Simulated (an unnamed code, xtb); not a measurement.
One start relaxed at several levels (xtb for GFN2-xTB, else the unnamed code in def2-TZVP; correlated levels with the program's default frozen cores; the unnamed code runs restricted): ZnH2, start shape: bent 120.

```xyz
3

Zn    -0.1626    -0.3447    -0.3628
H      0.0091     1.1782    -0.7418
H      0.1535    -0.8335     1.1046
```
Charge 0, spin multiplicity 1.

Bonds are judged by distance (1.2 times the sum of covalent radii, 1.32 for bridging hydrogen, 1.5 where pieces are held stiffly; atoms across a flat four-ring of two O, N, S or halogen bridges, and doubly bridged s-block atoms, are not joined).

| level | first stationary point | lowering from it (kcal/mol) | final structure | point group | Zn–H bonds (Å) | lowest mode (cm⁻¹) | rough cost (core-s, shared machine) |
|---|---|---|---|---|---|---|---|
| GFN2-xTB | minimum | 0.0 | same bonds, linear | D∞h | 1.499 | 405 | - |
| HF | minimum | 0.0 | same bonds, linear | D∞h | 1.577 | 613 | 20 |
| CAM-B3LYP | minimum | 0.0 | same bonds, linear | D∞h | 1.536 | 664 | 30 |
| MP2 | minimum | 0.0 | same bonds, linear | D∞h | 1.521 | 633 | 20 |
| CCSD(T) | minimum | 0.0 | same bonds, linear | D∞h | ___ | ___ | 90 |

Question: Estimate the withheld CCSD(T) entries.

Answer: 
- CCSD(T), Zn–H bonds (Å): 1.542
- CCSD(T), lowest mode (cm⁻¹): 587

MP2, CCSD(T): Frozen core orbitals: 5, fewer than the noble-gas cores hold.
